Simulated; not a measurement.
Compare A (`FC(F)=C(F)C(F)F`) with its isomer B (`FC1C(F)(F)C1(F)F`).

Calculated with an electronic-structure code (gas phase, PBE0-D4/def2-TZVP geometries, no zero-point term in ΔE). CCSD(T)/CBS is the MP2 limit (def2-TZVPP, def2-QZVPP) plus CCSD(T) − MP2 in def2-TZVPP, frozen cores. Functionals use def2-TZVPP. B3LYP here is the variant with VWN-RPA as its local correlation; programs differ in this. Each species was taken in one conformer, which may not be the lowest.

A:

```xyz
9

F     0.689   -1.049    1.656
C     1.160   -0.456    0.587
F     2.458   -0.535    0.518
C     0.399    0.149   -0.313
F     0.961    0.727   -1.370
C    -1.081    0.234   -0.225
F    -1.475    1.530   -0.207
F    -1.647   -0.335   -1.317
H    -1.462   -0.264    0.670
```

B:

```xyz
9

F    -0.639   -0.376    1.831
C    -0.364    0.349    0.737
C     0.855    0.009   -0.094
F     1.576    1.006   -0.600
F     1.615   -1.013    0.275
C    -0.512   -0.283   -0.631
F    -0.897   -1.549   -0.711
F    -1.016    0.453   -1.618
H    -0.618    1.404    0.811
```

**Question.** Which is lower in electronic energy at CCSD(T)/CBS, and by how much? (An estimate is asked.)

**Answer.** The program gave: A, by 19.4 kcal/mol.

**Question.** Give E(B) − E(A) in kcal/mol with B3LYP, HF/def2-TZVPP, B2PLYP, ωB97M-V, PBE0-D4, B3LYP-D4, r2SCAN-D4. (Best estimate.)

**Answer.** Computed: B3LYP 21.2, HF/def2-TZVPP 20.3, B2PLYP 20.6, ωB97M-V 17.7, PBE0-D4 16.8, B3LYP-D4 21.0, r2SCAN-D4 18.7. None reverses the order clearly.

**Question.** Does the order hold for the free energy at 298.15 K (harmonic terms from PBE0-D4)? (Estimate.)

**Answer.** The calculation gave: Yes: G(B) − G(A) = +19.8 kcal/mol, for one conformer each. Modes under 60 cm⁻¹, often nearly free rotors, make the harmonic entropy too high.

Largest T1 diagnostic: 0.013.

From BLYP to BHLYP (50 % exact exchange), in def2-TZVPP and without D4, E(B) − E(A) moves by −3.2 kcal/mol. Leaving LDA and LC-ωPBE aside and taking each functional with its dispersion term where it has one, the values, not all of them listed here, spread over 6.8 kcal/mol, from ωB97X-V to BLYP-D4. LDA lies −2.5 kcal/mol from PBE without D4.

Wall-clock times of runs on species here (9 atoms): BLYP-D4/def2-TZVPP single point (2 runs), 0.75 to 2.1 s each; PBE0-D4/def2-TZVPP single point (2 runs), 1.1 to 3.4 s each; B3LYP-D4/def2-TZVPP single point (2 runs), 1.8 to 5.5 s each; wB97M-V/def2-TZVPP single point (2 runs), 3.5 to 13 s each; PBE0-D4/def2-TZVP relaxation (2 runs), 12 to 28 s each; CCSD(T)/def2-TZVPP single point (2 runs), 2.2 to 8.6 min each. They ran on 4 threads of AMD EPYC 9R45 or Arm Neoverse V1. The hosts were shared with other jobs. The program was a development build.
